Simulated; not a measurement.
Start from `[CH3][Sb]([CH3])[SH]` and change one element to get `[CH3][Sb]([CH3])[OH]`.

PBE0-D4/def2-TZVP geometries, multiplicity 1. Each molecule was computed in one conformer, which needn't be the lowest.

Elements past krypton have def2 core potentials.

| property | `[CH3][Sb]([CH3])[SH]` |
| --- | --- |
| HOMO–LUMO gap (ωB97M-V/def2-TZVPP) / eV | 9.89 |
| size of the dipole moment (B3LYP/def2-TZVPP) / D | 1.72 |
| HOMO energy (B3LYP/def2-TZVPP) / eV | -6.70 |
| size of the dipole moment (PBE/def2-TZVPP) / D | 1.64 |
| LUMO energy (B3LYP/def2-TZVPP) / eV | -0.94 |
| HOMO energy (ωB97M-V/def2-TZVPP) / eV | -8.91 |

Q: Give the same properties after the change, and the shifts. (Estimate.)

A: Computed: 
```tsv
property	`[CH3][Sb]([CH3])[OH]`	shift
HOMO–LUMO gap (ωB97M-V/def2-TZVPP) / eV	9.91	0.02
size of the dipole moment (B3LYP/def2-TZVPP) / D	1.34	-0.38
HOMO energy (B3LYP/def2-TZVPP) / eV	-6.54	0.16
size of the dipole moment (PBE/def2-TZVPP) / D	1.14	-0.50
LUMO energy (B3LYP/def2-TZVPP) / eV	-0.79	0.15
HOMO energy (ωB97M-V/def2-TZVPP) / eV	-8.80	0.11
```

Dipoles are sizes alone; their direction can turn.

B3LYP here is the variant with VWN-RPA as its local correlation; programs differ in this.

Spin–orbit coupling is left out; it splits and shifts lone-pair levels of the heavy atoms by tenths of an eV.

Positive LUMOs are unbound, so they and the gaps depend on the basis.

Wall-clock times of runs on species here (11 atoms): PBE0-D4/def2-TZVPP single point (2 runs), 2.1 to 3.5 s each; wB97M-V/def2-TZVPP single point (2 runs), 9 to 14 s each; PBE0-D4/def2-TZVP relaxation (2 runs), 21 to 34 s each. They ran on 4 threads of Arm Neoverse V1 or Arm Neoverse V2. The hosts were shared, and the program was a development build.
